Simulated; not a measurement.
Species: Se. Configuration: [Ar] 3d10 4p4 4f2 (not the ground configuration).

All-electron calculation, scalar-relativistic Kohn-Sham, LDA (Slater exchange, Perdew-Wang correlation), spin-polarised, spherical densities, finite nucleus; open shells are filled with parallel spins first; Fermi nuclear charge, rms radius 4.14 fm. Program: a radial shooting solver on a logarithmic mesh with Libxc functionals.

Energy parts (eV):
part                       energy
total                  -65985.740
kinetic                 67309.609
electron-nucleus      -158572.492
Hartree                 27561.975
exchange-correlation    -2284.832

Orbitals (lengths in bohr, moments of r in powers of bohr; r(max) is where P^2 peaks; r(90%) holds 90 % of the orbital's charge):
1s up: occ. 1; eigenvalue (eV) -12503.62; r(max) 0.02884; <r> 0.04414; <r^2> 0.002623; r(90%) 0.0789
1s down: occ. 1; eigenvalue (eV) -12503.47; r(max) 0.02884; <r> 0.04414; <r^2> 0.002623; r(90%) 0.0789
2s up: occ. 1; eigenvalue (eV) -1624.494; r(max) 0.1647; <r> 0.1962; <r^2> 0.04541; r(90%) 0.303
2s down: occ. 1; eigenvalue (eV) -1624.400; r(max) 0.1647; <r> 0.1962; <r^2> 0.04541; r(90%) 0.303
2p up: occ. 3; eigenvalue (eV) -1432.762; r(max) 0.1317; <r> 0.1713; <r^2> 0.03591; r(90%) 0.280
2p down: occ. 3; eigenvalue (eV) -1432.624; r(max) 0.1317; <r> 0.1713; <r^2> 0.03592; r(90%) 0.280
3s up: occ. 1; eigenvalue (eV) -232.4416; r(max) 0.5028; <r> 0.5750; <r^2> 0.3809; r(90%) 0.858
3s down: occ. 1; eigenvalue (eV) -232.2375; r(max) 0.5028; <r> 0.5748; <r^2> 0.3804; r(90%) 0.857
3p up: occ. 3; eigenvalue (eV) -172.4699; r(max) 0.5003; <r> 0.5900; <r^2> 0.4086; r(90%) 0.904
3p down: occ. 3; eigenvalue (eV) -172.2333; r(max) 0.5004; <r> 0.5894; <r^2> 0.4076; r(90%) 0.902
3d up: occ. 5; eigenvalue (eV) -73.0691; r(max) 0.4510; <r> 0.6283; <r^2> 0.4927; r(90%) 1.04
3d down: occ. 5; eigenvalue (eV) -72.7382; r(max) 0.4508; <r> 0.6253; <r^2> 0.4869; r(90%) 1.04
4s up: occ. 0; eigenvalue (eV) -34.2007; r(max) 1.457; <r> 1.665; <r^2> 3.147; r(90%) 2.44
4s down: occ. 0; eigenvalue (eV) -32.2530; r(max) 1.449; <r> 1.668; <r^2> 3.167; r(90%) 2.46
4p up: occ. 3; eigenvalue (eV) -21.6943; r(max) 1.662; <r> 1.939; <r^2> 4.300; r(90%) 2.89
4p down: occ. 1; eigenvalue (eV) -19.8066; r(max) 1.663; <r> 1.964; <r^2> 4.430; r(90%) 2.94
4d up: occ. 0; eigenvalue (eV) -6.1972; r(max) 2.486; <r> 3.098; <r^2> 11.34; r(90%) 4.83
4d down: occ. 0; eigenvalue (eV) -5.0017; r(max) 2.632; <r> 3.306; <r^2> 12.95; r(90%) 5.18
4f up: occ. 2; eigenvalue (eV) -0.6752; r(max) 8.962; <r> 10.13; <r^2> 116.4; r(90%) 15.0
4f down: occ. 0; eigenvalue (eV) -0.2770; r(max) 10.69; <r> 12.33; <r^2> 175.0; r(90%) 18.6

The highest occupied level is 4f up at -0.675 eV. The configuration is held as typed, so some empty levels lie below it. The electron density at the nucleus is 4.002e+04 e/bohr^3 (large components only). The spin density at the nucleus is -0.2599 e/bohr^3 (1s -0.2171, 2s 0.0529, 3s -0.0958). The density falls to 0.001 e/bohr^3 at r = 3.82 bohr. Summed over all electrons, <r^2> = 258.6 bohr^2, which gives a Langevin (diamagnetic) susceptibility term of -205 x 10^-6 cm^3/mol. Spin moment in Bohr magnetons: 4.

Cost: the calculation behind this took 0.23 s of wall time on one thread (processor not recorded).
